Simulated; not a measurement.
Values are calculated unless marked as measured or tabulated.
All-electron atom: the einsteinium ion Es4+ in [Rn] 5f9 (the NIST ground configuration). Code: a radial shooting solver on a logarithmic mesh with Libxc functionals. Model: Dirac Kohn-Sham, AM05, spin-unpolarised, spherical densities, point nucleus; open shells fill j = l - 1/2 first.

Unscreened Slater integrals over Kohn-Sham orbitals (cm^-1). Large and small components are both included. Empty in this configuration: 6d3/2.

integral,value
"F0(5f7/2,5f7/2)",186460
"F2(5f7/2,5f7/2)",93177
"F4(5f7/2,5f7/2)",61039
"F6(5f7/2,5f7/2)",44890
"F0(5f7/2,5f5/2)",188720
"F2(5f7/2,5f5/2)",94314
"F4(5f7/2,5f5/2)",61808
"G2(5f7/2,5f5/2)",94161
"G4(5f7/2,5f5/2)",61725
"G6(5f7/2,5f5/2)",45409
"F0(5f7/2,6p3/2)",142270
"F2(5f7/2,6p3/2)",61007
"G2(5f7/2,6p3/2)",36613
"G4(5f7/2,6p3/2)",27683
"F0(5f7/2,6p1/2)",158470
"G4(5f7/2,6p1/2)",38822
"F0(5f7/2,6d3/2)",115440
"F2(5f7/2,6d3/2)",40162
"G3(5f7/2,6d3/2)",16908
"G5(5f7/2,6d3/2)",12982
"F0(5f5/2,5f5/2)",191060
"F2(5f5/2,5f5/2)",95565
"F4(5f5/2,5f5/2)",62671
"F0(5f5/2,6p3/2)",143120
"F2(5f5/2,6p3/2)",60334
"G2(5f5/2,6p3/2)",34948
"G4(5f5/2,6p3/2)",26618
"F0(5f5/2,6p1/2)",159680
"G2(5f5/2,6p1/2)",51446
"F0(5f5/2,6d3/2)",115880
"F2(5f5/2,6d3/2)",39370
"G1(5f5/2,6d3/2)",19999
"G3(5f5/2,6d3/2)",15959
"F0(6p3/2,6p3/2)",124210
"F2(6p3/2,6p3/2)",68403
"F0(6p3/2,6p1/2)",132620
"G2(6p3/2,6p1/2)",67081
"F0(6p3/2,6d3/2)",106330
"F2(6p3/2,6d3/2)",54680
"G1(6p3/2,6d3/2)",64622
"G3(6p3/2,6d3/2)",40761
"F0(6p1/2,6p1/2)",144060
"F0(6p1/2,6d3/2)",110730
"G1(6p1/2,6d3/2)",50543
"F0(6d3/2,6d3/2)",95344
"F2(6d3/2,6d3/2)",51894

The run behind this took 0.32 s on one thread of Arm Neoverse N1. The host was shared with other jobs.
